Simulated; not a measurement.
The numbers below are computed, except where a source is named.
Isoelectronic series with 3 electrons, all held in the configuration [He] 2s1, which need not be the ground one along the series. Level of theory: Dirac Kohn-Sham, PBE, spin-unpolarised, spherical densities, point nucleus (a radial shooting solver on a logarithmic mesh with Libxc functionals). Total energies (hartree) and mean radii <r> (bohr):

In46+: E (hartree) -2742.86424; 2s1/2 0.1198; 1s1/2 0.02955
La54+: E (hartree) -3770.3567; 2s1/2 0.1008; 1s1/2 0.02494
Tb62+: E (hartree) -4990.4983; 2s1/2 0.08622; 1s1/2 0.02140
Ta70+: E (hartree) -6423.4696; 2s1/2 0.07462; 1s1/2 0.01857
Tl78+: E (hartree) -8096.6762; 2s1/2 0.06508; 1s1/2 0.01624
Ac86+: E (hartree) -10048.3287; 2s1/2 0.05700; 1s1/2 0.01425
Bk94+: E (hartree) -12333.8575; 2s1/2 0.04996; 1s1/2 0.01251
Db102+: E (hartree) -15038.4927; 2s1/2 0.04368; 1s1/2 0.01095

Time and hardware: 8 timed runs behind this took 0.02 to 0.03 s of wall time each (median 0.03 s), on one thread (processor not recorded).
